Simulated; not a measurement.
`C[N](C)[GaH2]` and `C[N](C)[AlH2]` differ in one element.

PBE0-D4/def2-TZVP geometries, multiplicity 1.

Scalar relativity is left out up to krypton.

```tsv
property	`C[N](C)[GaH2]`
HOMO energy (ωB97M-V/def2-TZVPP) / eV	-8.60
LUMO energy (PBE0/def2-TZVPP) / eV	-0.83
HOMO–LUMO gap (B3LYP/def2-TZVPP) / eV	5.08
zero-point energy (PBE0-D4/def2-TZVP) / kJ/mol	251.0
HOMO–LUMO gap (ωB97M-V/def2-TZVPP) / eV	9.42
HOMO energy (PBE/def2-TZVPP) / eV	-5.19
```

(1) Give the same properties after the change, and the shifts. (An estimate is asked.)

Answers

(1) The program gave:
```csv
property,`C[N](C)[AlH2]`,shift
HOMO energy (ωB97M-V/def2-TZVPP) / eV,-8.76,-0.16
LUMO energy (PBE0/def2-TZVPP) / eV,-0.76,0.07
HOMO–LUMO gap (B3LYP/def2-TZVPP) / eV,5.32,0.24
zero-point energy (PBE0-D4/def2-TZVP) / kJ/mol,251.5,0.5
HOMO–LUMO gap (ωB97M-V/def2-TZVPP) / eV,9.57,0.15
HOMO energy (PBE/def2-TZVPP) / eV,-5.29,-0.10
```

With PBE0 the HOMO falls by 0.13 eV and the LUMO rises by 0.07 eV, so the gap widens by about 0.20 eV. PBE moves the HOMO by -0.10 eV and ωB97M-V by -0.16 eV.

B3LYP here is the variant with VWN-RPA as its local correlation; programs differ in this.

Positive LUMOs are unbound, so they and the gaps depend on the basis.

Wall-clock times of runs on species here (12 atoms): PBE0-D4/def2-TZVPP single point (2 runs), 3.2 to 6 s each; PBE0-D4/def2-TZVP vibrational analysis (2 runs), 2.8 to 5.2 min each. They ran on 2 to 4 threads of Arm Neoverse V1 (where recorded). Some hosts were shared, so the times are rough. The program was a development build.
